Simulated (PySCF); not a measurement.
Changes within a family of molecules, several properties at once.

PySCF, wB97X-D/def2-SVPD, density fitting, gas phase; each molecule at its own PBE0-D3(BJ)/def2-SVP geometry, one conformer. Singlet excitations by full TDDFT with frozen cores and triplets by Tamm–Dancoff TDDFT. 

Torsions of the conformers computed, which needn't be the lowest (atom-mapped SMILES):
- `[BH2:1][BH2-:2][n+:3]1[cH:4][cH:5][cH:6][cH:7][cH:8]1`: B1–B2–N3–C4 -93°
- `[BH2-:1]([CH:2]1[CH2:3][CH2:4][CH2:5]1)[n+:6]1[cH:7][cH:8][cH:9][cH:10][cH:11]1`: N6–B1–C2–C3 -173°, C2–B1–N6–C7 90°
- `[N:1]#[C:2][BH2-:3][n+:4]1[cH:5][cH:6][cH:7][cH:8][cH:9]1`: C2–B3–N4–C5 2°
- `[F:1][C:2]([F:3])([F:4])[S:5][BH2-:6][n+:7]1[cH:8][cH:9][cH:10][cH:11][cH:12]1`: F1–C2–S5–B6 -59°, C2–S5–B6–N7 -100°, S5–B6–N7–C8 -144°
- `[CH3:1][N:2]([CH3:3])[BH2-:4][n+:5]1[cH:6][cH:7][cH:8][cH:9][cH:10]1`: C1–N2–B4–N5 73°, N2–B4–N5–C6 84°
- `[F:1][C:2]([F:3])=[C:4]([F:5])[BH2-:6][n+:7]1[cH:8][cH:9][cH:10][cH:11][cH:12]1`: C2–C4–B6–N7 26°, C4–B6–N7–C8 65°
- `[F:1][C:2]([F:3])([F:4])[CH2:5][BH2-:6][n+:7]1[cH:8][cH:9][cH:10][cH:11][cH:12]1`: F1–C2–C5–B6 -171°, C2–C5–B6–N7 -55°, C5–B6–N7–C8 -80°

Reference: `B[BH2-][n+]1ccccc1`, with HOMO energy -8.28 eV, LUMO energy -0.33 eV, lowest singlet excitation 4.21 eV, lowest triplet excitation 3.47 eV, mean polarisability 101.0 au and dipole moment 6.80 D.

Changes against it:

| molecule | Δ HOMO energy (eV) | Δ LUMO energy (eV) | Δ lowest singlet excitation (eV) | Δ lowest triplet excitation (eV) | Δ mean polarisability (au) | Δ dipole moment (D) |
| --- | --- | --- | --- | --- | --- | --- |
| FC(F)(F)S[BH2-][n+]1ccccc1 | -0.39 | -0.35 | +0.24 | +0.70 | +13.9 | +1.89 |
| CN(C)[BH2-][n+]1ccccc1 | +1.16 | +0.14 | -0.88 | -0.52 | +16.0 | -0.54 |
| FC(F)=C(F)[BH2-][n+]1ccccc1 | +0.16 | -0.30 | -0.31 | +0.33 | +3.4 | +1.25 |
| FC(F)(F)C[BH2-][n+]1ccccc1 | -1.48 | -0.12 | +1.08 | +0.76 | +4.2 | -0.29 |

Rows whose labels were lost:

```
row  Δ HOMO energy (eV)  Δ LUMO energy (eV)  Δ lowest singlet excitation (eV)  Δ lowest triplet excitation (eV)  Δ mean polarisability (au)  Δ dipole moment (D)
  P               -0.21               +0.01                             +0.37                             +0.43                       +26.9                -0.15
  Q               -1.35               -0.41                             +0.96                             +0.64                        -6.5                +2.45
```

Task: Which row belongs to which of `[BH2-](C1CCC1)[n+]1ccccc1` and `N#C[BH2-][n+]1ccccc1`?

Result: P = `[BH2-](C1CCC1)[n+]1ccccc1` and Q = `N#C[BH2-][n+]1ccccc1`. P and Q are told apart most clearly by the mean polarisability (+26.9 against -6.5 au).

Task: Which row has the smallest HOMO–LUMO gap and which the largest, and does the HOMO or the LUMO shift more there?

Result: Smallest, counted from the reference: `CN(C)[BH2-][n+]1ccccc1`, -1.02 eV (HOMO +1.16, LUMO +0.14), the larger shift being that of the HOMO. Largest: `FC(F)(F)C[BH2-][n+]1ccccc1`, +1.36 eV (HOMO -1.48, LUMO -0.12), the larger shift being that of the HOMO.

Run times: 7 timed runs behind this (TDDFT wB97X-D/def2-SVPD; inputs of 16 to 25 atoms) needed 1.9 to 11 min of wall time each (median 2.6 min), on one thread of various Arm Neoverse processors. The hosts were shared with other jobs, which can slow a run.
